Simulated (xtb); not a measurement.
xtb input (GFN1-xTB):

```bash
xtb mol.xyz --gfn 1 --opt tight --chrg 0 --uhf 1
```
mol.xyz:
```
3

As    -0.14653518    -0.20555075     0.32176302
F      1.33592544    -0.37212610    -0.58230773
F     -0.79862979     1.12581217    -0.59749001
```

End of the output:

```
         :::::::::::::::::::::::::::::::::::::::::::::::::::::
         ::                     SUMMARY                     ::
         :::::::::::::::::::::::::::::::::::::::::::::::::::::
         :: total energy             -12.646001898422 Eh    ::
         :: gradient norm              0.000088095632 Eh/a0 ::
         :: HOMO-LUMO gap              3.217777743889 eV    ::
         ::.................................................::
         :: SCC energy               -12.649732789540 Eh    ::
         :: -> electrostatic           0.032316724075 Eh    ::
         :: repulsion energy           0.004120434488 Eh    ::
         :: dispersion energy         -0.000389543369 Eh    ::
         :: halogen bond corr.         0.000000000000 Eh    ::
         :: add. restraining           0.000000000000 Eh    ::
         :: total charge               0.000000000000 e     ::
         :::::::::::::::::::::::::::::::::::::::::::::::::::::

           -------------------------------------------------
          |                Property Printout                |
           -------------------------------------------------

    * Orbital Energies and Occupations

         #    Occupation            Energy/Eh            Energy/eV
      -------------------------------------------------------------
         1        2.0000           -0.9111304             -24.7931
         2        2.0000           -0.8903758             -24.2284
         3        2.0000           -0.7817844             -21.2734
         4        2.0000           -0.6187331             -16.8366
         5        2.0000           -0.6137495             -16.7010
         6        2.0000           -0.6097608             -16.5924
         7        2.0000           -0.5935371             -16.1510
         8        2.0000           -0.5816467             -15.8274
         9        2.0000           -0.5716683             -15.5559
        10        1.0000           -0.4285146             -11.6605 (HOMO)
        11                         -0.3102634              -8.4427 (LUMO)
        12                         -0.2748493              -7.4790
        13                         -0.1327502              -3.6123
        14                         -0.1308378              -3.5603
        15                         -0.0654606              -1.7813
        16                         -0.0138768              -0.3776
        17                          0.2174976               5.9184
      -------------------------------------------------------------
                  HL-Gap            0.1182512 Eh            3.2178 eV
             Fermi-level           -0.4347402 Eh          -11.8299 eV

  Mulliken/CM5 charges         n(s)   n(p)   n(d)
     1As    0.30732  0.32941   1.906  2.280  0.506
     2F    -0.15366 -0.16471   1.801  5.353  0.000
     3F    -0.15366 -0.16471   1.801  5.353  0.000

Wiberg/Mayer (AO) data.
largest (>0.10) Wiberg bond orders for each atom

 ---------------------------------------------------------------------------
     #   Z sym  total        # sym  WBO       # sym  WBO       # sym  WBO
 ---------------------------------------------------------------------------
     1  33 As   2.693 --     3 F    1.346     2 F    1.346
     2   9 F    1.394 --     1 As   1.346
     3   9 F    1.394 --     1 As   1.346
 ---------------------------------------------------------------------------

Topologies differ in total number of bonds
Writing topology from bond orders to xtbtopo.mol

 dipole moment from electron density (au)
     X       Y       Z
  -0.3072  -0.4309   0.6746  total (Debye):    2.179

           -------------------------------------------------
          |                Geometry Summary                 |
           -------------------------------------------------

      molecular mass/u    :      112.9184009
   center of mass at/Å    :       -0.0106318      -0.0149136       0.0233453
  moments of inertia/u·Å² :        0.3575561E+02   0.6158989E+02   0.9734549E+02
Note: The following floating-point exceptions are signalling: IEEE_DENORMAL
normal termination of xtb
rotational constants/cm⁻¹ :        0.4714682E+00   0.2737078E+00   0.1731732E+00

optimized geometry written to: xtbopt.xyz

           -------------------------------------------------
          | TOTAL ENERGY              -12.646001898422 Eh   |
          | GRADIENT NORM               0.000088095632 Eh/α |
          | HOMO-LUMO GAP               3.217777743889 eV   |
           -------------------------------------------------

------------------------------------------------------------------------
------------------------------------------------------------------------
 total:
 SCF:
 ANC optimizer:
```
